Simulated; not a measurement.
## A geometry optimisation of C3H6Mg with PBE0-D3(BJ)/def2-SVP

The starting geometry of this gas-phase singlet was optimised with GFN2-xTB.

```yaml
atoms:
  - { symbol: C, position_ang: [1.0593, -0.2555, 1.2385] }
  - { symbol: C, position_ang: [-0.3798, -0.3321, 1.2147] }
  - { symbol: C, position_ang: [-0.9685, -1.1556, 0.2826] }
  - { symbol: Mg, position_ang: [0.3057, -0.2115, -1.4077] }
  - { symbol: H, position_ang: [1.4710, 0.4323, 1.9712] }
  - { symbol: H, position_ang: [1.5502, -1.2276, 1.3197] }
  - { symbol: H, position_ang: [1.3718, 0.1187, 0.1079] }
  - { symbol: H, position_ang: [-0.9356, 0.5259, 1.5859] }
  - { symbol: H, position_ang: [-0.4924, -2.1201, 0.1003] }
  - { symbol: H, position_ang: [-2.0513, -1.1848, 0.2165] }
```

Task: Where would you expect an optimisation with PBE0-D3(BJ)/def2-SVP to take it?

Result: It falls apart into C3H6 + Mg. Distances that change by over a tenth: C1–H7 (1.23 → 1.10 Å). Contacts that open: C3–Mg4 (2.32 → 3.60 Å), Mg4–H7 (1.88 → 3.57 Å).

The energy falls by 0.97 eV over 18 steps:

```
step  E − E(last) (eV)
   1             0.973
   3             0.349
   5             0.099
   7             0.022
   9             0.006
  10             0.002
  12             0.000
  14             0.000
  16             0.000
  18             0.000
```

Final geometry (Å):

```xyz
10

C     1.1201   -0.2331    1.2982
C    -0.3566   -0.2603    1.0958
C    -1.0514   -1.2875    0.5983
Mg    0.2651   -0.1885   -2.5629
H     1.3768    0.0128    2.3417
H     1.5859   -1.1965    1.0435
H     1.5858    0.5470    0.6694
H    -0.8987    0.6560    1.3626
H    -0.5618   -2.2268    0.3193
H    -2.1348   -1.2335    0.4637
```

The end wasn't checked by frequencies. Run with an electronic-structure code, 43 s on 2 threads of Intel(R) Xeon(R) Platinum 8259CL CPU @ 2.50GHz (Skylake/Cascade Lake), with other jobs on the host.
